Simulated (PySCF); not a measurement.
HOMO–LUMO gap of the Kohn–Sham levels of molecules with a metal or metalloid centre, at PBE and at PBE0.

Values in eV, from PySCF. Where two bases are given, the first is that of PBE. PBE0 is a level with its own limits.

| system | basis | PBE | PBE0 | PBE − PBE0 |
|---|---|---|---|---|
| Si(Vi)(NH2)2(NMe2) singlet | def2-SVP | 3.72 | 6.10 | -2.38 |
| Bi(Et)(TeH)2 singlet | def2-TZVP | 2.51 | 4.10 | -1.59 |
| Sn(Br)2(NH2)2 singlet | def2-TZVP | 3.75 | 6.00 | -2.25 |
| B(Me)(OH)(NH2) singlet | def2-TZVP | 6.07 | 8.31 | -2.24 |
| Sn(OH)2(SiH3)2 singlet | def2-TZVP | 4.19 | 6.15 | -1.96 |
| Si(H)(Me)(Vi)(OMe) singlet | def2-TZVP | 4.84 | 7.27 | -2.43 |
| Cd(H)2 singlet | def2-TZVP | 5.29 | 7.09 | -1.79 |
| Si(F)(Me)2(iPr) singlet | def2-SVP | 6.97 | 9.14 | -2.17 |
| Al(OH)(OMe)(SiMe3) singlet | def2-SVP | 4.68 | 6.60 | -1.91 |
| Be(NH2)(SiH3) singlet | def2-TZVP | 4.64 | 6.81 | -2.17 |
| Si(F)(Cl)2(NH2) singlet | def2-TZVP | 6.33 | 8.83 | -2.50 |
| In(H)(Br)(OH) singlet | def2-TZVP | 4.40 | 6.55 | -2.15 |
| Sn(Me)2(SH)2 singlet | def2-TZVP | 4.25 | 6.36 | -2.11 |
| Sn(Br)2(OH)(NH2) singlet | def2-TZVP | 3.58 | 5.84 | -2.26 |
| Si(H)2(OH)(Ph) singlet | def2-TZVP | 4.88 | 6.74 | -1.87 |
| Mg(OMe)2 singlet | def2-TZVP | 3.71 | 5.97 | -2.26 |
| Ge(Vi)(OH)(OMe)2 singlet | def2-SVP | 4.50 | 7.15 | -2.65 |
| Si(F)2(Me)(Vi) singlet | def2-TZVP | 5.38 | 7.54 | -2.15 |
| Cd(Me)(GeH3) singlet | def2-TZVP | 4.41 | 6.06 | -1.64 |
| Ga(Me)(OH)2(OH2) singlet | def2-TZVP | 5.68 | 8.07 | -2.39 |
| Ga(H)(OH)2(NH3) singlet | def2-TZVP | 5.22 | 7.67 | -2.44 |
| OB(O)O[SiH2][O][Al]([OH])[OH] singlet | def2-TZVP | 5.68 | 8.04 | -2.36 |
| Al2(mu-F)2(Br)4 singlet | def2-TZVP | 5.45 | 7.62 | -2.17 |
| B(Et)(Vi)2 singlet | def2-SVP | 3.84 | 5.84 | -2.00 |

The mean difference from PBE0 is -2.16 eV (median -2.17) and the mean absolute one 2.16 eV (median 2.17); PBE lies above in 0 and below in 24 of 24 cases. It is closest for Bi(Et)(TeH)2 singlet (-1.59), Cd(Me)(GeH3) singlet (-1.64), Cd(H)2 singlet (-1.79) and furthest off for Ge(Vi)(OH)(OMe)2 singlet (-2.65), Si(F)(Cl)2(NH2) singlet (-2.50), Ga(H)(OH)2(NH3) singlet (-2.44).
